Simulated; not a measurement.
All-electron atom: Bk XCVII in 1s1 (the NIST ground configuration).

Method: Dirac Kohn-Sham, PBE, spin-unpolarised, spherical densities, finite nucleus; Fermi nuclear charge, rms radius 5.82 fm (estimated from 0.836 A^(1/3) + 0.57 fm); computed with a radial shooting solver on a logarithmic mesh with Libxc functionals.

Energy parts (eV):
| part | energy |
|---|---|
| total | -149554.62 |
| kinetic | 209343.04 |
| electron-nucleus | -359061.84 |
| Hartree | 1050.86 |
| exchange-correlation | -886.69 |

Orbitals (lengths in bohr, moments of r in powers of bohr):
| orbital | occ. | eigenvalue (eV) | <r^4> |
|---|---|---|---|
| 1s1/2 | 1 | -148729.0 | 1.408e-07 |

The highest occupied level is 1s1/2 at -148729 eV. The electron density at the nucleus is 3.778e+06 e/bohr^3. For comparison, the ionisation energy in NIST's Atomic Spectra Database is 149398 eV (theoretical). In exact Kohn-Sham theory the highest level is minus the ionisation energy, but local and semilocal functionals leave it too shallow, through self-interaction and a potential that decays too fast; potentials with the right tail come closer. The density falls to 0.001 e/bohr^3 at r = 0.09 bohr.

Beside tabulated values, note that spin-unpolarised runs miss the spin-polarisation part of the exchange energy of open shells.

The calculation behind this took 0.02 s on one thread (processor not recorded).
